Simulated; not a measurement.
The numbers below are computed, except where a source is named.
Kinetic energies: the exact non-interacting value of the Kohn-Sham orbitals and orbital-free approximations, in hartree. Species: Mc [Rn] 5f14 6d10 7s2 7p3; Cm+ [Rn] 5f7 7s2; Bh [Rn] 5f14 6d5 7s2; Rf4+ [Rn] 5f14; Mt4+ [Rn] 5f14 6d5. Level of theory: non-relativistic Kohn-Sham, r2SCAN, spin-polarised, spherical densities, point nucleus; meta-GGA in the generalised Kohn-Sham scheme (a radial shooting solver on a logarithmic mesh with Libxc functionals). Every spin shell is full or empty, so the densities are truly spherical. Functionals are evaluated on that one density, not self-consistently.

[
 {"functional": "exact", "Mc": "43583.2", "Cm+": "28392.1", "Bh": "36733.7", "Rf4+": "34333.5", "Mt4+": "38380.4"},
 {"functional": "Thomas-Fermi", "Mc": "41797", "Cm+": "27162", "Bh": "35197", "Rf4+": "32883", "Mt4+": "36783"},
 {"functional": "von Weizsacker", "Mc": "13655", "Cm+": "9456.2", "Bh": "11791", "Rf4+": "11128", "Mt4+": "12245"},
 {"functional": "TF + vW", "Mc": "55452", "Cm+": "36618", "Bh": "46987", "Rf4+": "44011", "Mt4+": "49028"},
 {"functional": "TF + vW/9", "Mc": "43314", "Cm+": "28213", "Bh": "36507", "Rf4+": "34120", "Mt4+": "38144"},
 {"functional": "TF + vW/5", "Mc": "44528", "Cm+": "29053", "Bh": "37555", "Rf4+": "35109", "Mt4+": "39232"},
 {"functional": "APBEK", "Mc": "43606", "Cm+": "28411", "Bh": "36757", "Rf4+": "34355", "Mt4+": "38404"},
 {"functional": "revAPBEK", "Mc": "43655", "Cm+": "28446", "Bh": "36800", "Rf4+": "34396", "Mt4+": "38449"},
 {"functional": "LKT", "Mc": "49642", "Cm+": "32619", "Bh": "41982", "Rf4+": "39293", "Mt4+": "43828"},
 {"functional": "Ernzerhof", "Mc": "43389", "Cm+": "28266", "Bh": "36572", "Rf4+": "34182", "Mt4+": "38212"}
]

Timing: 5 timed runs behind this took 0.44 to 0.76 s of wall time each (median 0.47 s), on one thread (processor not recorded).
